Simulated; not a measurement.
Match the barriers

Saddle point of C$_{2}$H$_{8}$AlN, singlet (C₂H₈AlN ([CH3][N]([CH3])[AlH2]) → C₂H₅N (C=NC) + AlH₃ (still joined by a long Al–N bond); bonds formed: Al1–H5; bonds broken: C4–H5; bonds weakened to dative contacts: Al1–N2), PBE0-D4/def2-TZVP structure:

| atom | x (Å) | y (Å) | z (Å) |
| --- | --- | --- | --- |
| Al1 | -0.7507 | 1.2476 | 0.6381 |
| N2 | 0.7325 | 0.0164 | 0.1019 |
| C3 | 0.5616 | -1.3849 | 0.4639 |
| C4 | 0.3701 | 0.3413 | -1.1138 |
| H5 | -1.3644 | 1.0134 | -0.9216 |
| H6 | -1.5977 | 0.3660 | 1.6473 |
| H7 | -0.2436 | 2.7343 | 0.8448 |
| H8 | 1.2455 | -2.0063 | -0.1207 |
| H9 | 0.7935 | -1.5154 | 1.5193 |
| H10 | -0.4623 | -1.7389 | 0.2936 |
| H11 | 0.6460 | 1.3232 | -1.4922 |
| H12 | 0.0697 | -0.3969 | -1.8607 |

Computed with an electronic-structure code (basis: def2-TZVPP, with def2-QZVPP for the basis limit); correlated methods freeze the cores. B3LYP uses VWN-RPA correlation. Extrapolation: Hartree–Fock as exp(−7.88 √X), correlation as X^−2.97. Four methods, as single points on the PBE0-D4 structures, gave these electronic barriers from the start structure: 1.604, 1.781, 1.943, 2.049 eV.

Q: The methods were, in alphabetical order, B3LYP-D4, BHLYP-D4, HF, PBE-D4. Which gave which? (A judgement: the text doesn't fix the answer.)

A: By the calculation: PBE-D4 1.604; B3LYP-D4 1.781; BHLYP-D4 1.943; HF 2.049 eV. For comparison, CCSD(T) at an estimated basis limit (MP2 extrapolated from triple and quadruple zeta, plus CCSD(T) − MP2 in triple zeta) gives 1.859 eV.

T1 diagnostic: at most 0.017.

Such eliminations are a main way in which metal alkyl precursors decompose in metal-organic vapour deposition.

Labels in which every atom is bracketed show which atoms are joined, not bond orders.

For scale, one of the runs: CCSD(T)/def2-TZVPP, 247 basis functions, launched by `dft run in.yaml --threads 4 --pin off --events-out ev --progress --plain --max-ram 9574MiB`. Hardware: 4 CPU threads of an Arm Neoverse V2, shared host. Wall time 74 s; peak host memory 5 GiB.
